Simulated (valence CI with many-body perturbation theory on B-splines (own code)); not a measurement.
**Sg C: calculated level list**

Computed by valence CI with perturbative core correlation (CI+MBPT): five valence electrons over a frozen Dirac-Fock core [He], a basis of 9 s, 9 p, 8 d, 6 f, 3 g, 1 h functions for each j, with the one-electron correlation potential Σ1, the two-electron term Σ2, the three-electron term Σ3, Breit, model QED; selected CI, second order for the rest (own B-spline code, finite nucleus).

The last digits are not significant, and no measured levels were compared; by estimate large intervals hold to a few tenths of a per cent, small ones and those within an open d or f shell to about a per cent. Among the levels kept, up to 1500 cm⁻¹ of a level comes from second order outside the variational space, and about a tenth of that is noise between levels of different J, which matters for small intervals.

Levels 46 to 79 of 79, with energies above the lowest level, (2s^2 2p1/2^2 2p3/2) J=3/2. "Leading %" is the weight of the configuration and term that name the level; weights of strongly mixed levels are sums over their largest components and can fall short. In the jj column 3d3/2^4 stands for four electrons in 3d with j = 3/2. Lifetimes count E1, E2, E3, M1 and M2 decay at the calculated energies, and are blank where another channel may lead or the interval is too uncertain; long ones can be off by a factor of two.

```tsv
No.	Configuration	Term	J	E (Ry)	Leading %	g	Lifetime	Leading jj
46	2s2 2p2 3p	2D°	3/2	2076.0	52	1.046	10.3 fs	2s^2 2p1/2 2p3/2 3p3/2 (100 %)
47	2s2 2p2 3p	2F°	7/2	2076.0	66	1.175	10.3 fs	2s^2 2p1/2 2p3/2 3p3/2 (100 %)
48	2s2 2p2 3p	4S°	3/2	2079.4	36	1.415	11.0 fs	2s^2 2p1/2 2p3/2 3p3/2 (100 %)
49	2s2 2p2 3p	2D°	5/2	2079.7	68	1.132	10.4 fs	2s^2 2p1/2 2p3/2 3p3/2 (100 %)
50	2s2 2p2 3p	2P°	1/2	2083.0	88	0.541	8.46 fs	2s^2 2p1/2 2p3/2 3p3/2 (100 %)
51	2s2 2p2 3d	4F	5/2	2087.2	48	0.914	1.21 fs	2s^2 2p1/2 2p3/2 3d3/2 (100 %)
52	2s2 2p2 3d	4F	3/2	2087.4	43	0.910	350 as	2s^2 2p1/2 2p3/2 3d3/2 (100 %)
53	2s2 2p2 3d	2G	7/2	2088.2	58	0.950	2.65 fs	2s^2 2p1/2 2p3/2 3d3/2 (100 %)
54	2s2 2p2 3d	4D	1/2	2088.5	75	0.332	516 as	2s^2 2p1/2 2p3/2 3d3/2 (100 %)
55	2s2 2p2 3d	2D	5/2	2089.7	39	1.084	100 as	2s^2 2p1/2 2p3/2 3d3/2 (100 %)
56	2s2 2p2 3d	2D	3/2	2090.1	48	1.048	105 as	2s^2 2p1/2 2p3/2 3d3/2 (100 %)
57	2s2 2p2 3d	2P	1/2	2091.4	40	1.392	103 as	2s^2 2p1/2 2p3/2 3d3/2 (100 %)
58	2s 2p3 3p	4D	7/2	2116.0	50	1.368	11.4 fs	2s 2p1/2^2 2p3/2 3p3/2 (98 %)
59	2s 2p3 3p	2P	3/2	2117.6	33	1.441	1.08 fs	2s 2p1/2^2 2p3/2 3p3/2 (99 %)
60	2s 2p3 3p	4P	5/2	2119.7	39	1.362	1.10 fs	2s 2p1/2^2 2p3/2 3p3/2 (99 %)
61	2s 2p3 3p	2P	1/2	2120.6	42	1.289	666 as	2s 2p1/2^2 2p3/2 3p3/2 (100 %)
62	2s2 2p2 3d	4D	7/2	2124.2	47	1.275	10.5 fs	2s^2 2p1/2 2p3/2 3d5/2 (98 %)
63	2s2 2p2 3d	2G	9/2	2124.9	66	1.130	306 fs	2s^2 2p1/2 2p3/2 3d5/2 (100 %)
64	2s2 2p2 3d	2P	3/2	2125.7	46	1.296	213 as	2s^2 2p1/2 2p3/2 3d5/2 (97 %)
65	2s2 2p2 3d	2F	5/2	2125.9	42	1.066	194 as	2s^2 2p1/2 2p3/2 3d5/2 (100 %)
66	2s2 2p2 3d	4P	5/2	2126.9	30	1.252	125 as	2s^2 2p1/2 2p3/2 3d5/2 (73 %)
67	2s2 2p2 3d	2F	7/2	2127.7	72	1.100	94.9 as	2s^2 2p1/2 2p3/2 3d5/2 (100 %)
68	2s 2p3 3d	4D°	5/2	2127.9	29	1.181	1.16 fs	2s 2p1/2^2 2p3/2 3d3/2 (100 %)
69	2s 2p3 3d	2F°	7/2	2128.6	29	1.147	2.22 fs	2s 2p1/2^2 2p3/2 3d3/2 (100 %)
70	2s 2p3 3p	2D	5/2	2128.8	24	1.250	279 as	2s 2p1/2^2 2p3/2 3p3/2 (74 %)
71	2s 2p3 3d	4D°	3/2	2128.8	30	1.274	615 as	2s 2p1/2^2 2p3/2 3d3/2 (100 %)
72	2s2 2p2 3d	2P	1/2	2129.0	42	1.377	172 as	2s^2 2p1/2 2p3/2 3d5/2 (78 %)
73	2s2 2p2 3d	2D	3/2	2129.2	56	0.931	146 as	2s^2 2p1/2 2p3/2 3d5/2 (94 %)
74	2s 2p3 3d	4P°	1/2	2129.8	46	2.048	1.23 fs	2s 2p1/2^2 2p3/2 3d3/2 (100 %)
75	2s 2p3 3p	2P	3/2	2130.8	37	1.200	598 as	2s 2p1/2^2 2p3/2 3p3/2 (91 %)
76	2s 2p3 3p	4P	1/2	2131.8	18	1.601	460 as	2s 2p1/2^2 2p3/2 3p3/2 (78 %)
77	2s 2p3 3d	2D°	3/2	2139.3	41	0.871	556 as	2s 2p1/2^2 2p3/2 3d3/2 (100 %)
78	2s 2p3 3d	2F°	5/2	2139.5	38	0.897	861 as	2s 2p1/2^2 2p3/2 3d3/2 (100 %)
79	2s 2p3 3d	4D°	1/2	2140.8	43	0.593	519 as	2s 2p1/2^2 2p3/2 3d3/2 (100 %)
```

Cost: the run behind this needed 2.8 min of wall time on one thread of Intel Xeon Platinum 8581C (Emerald Rapids). The host was shared, so the time is rough.
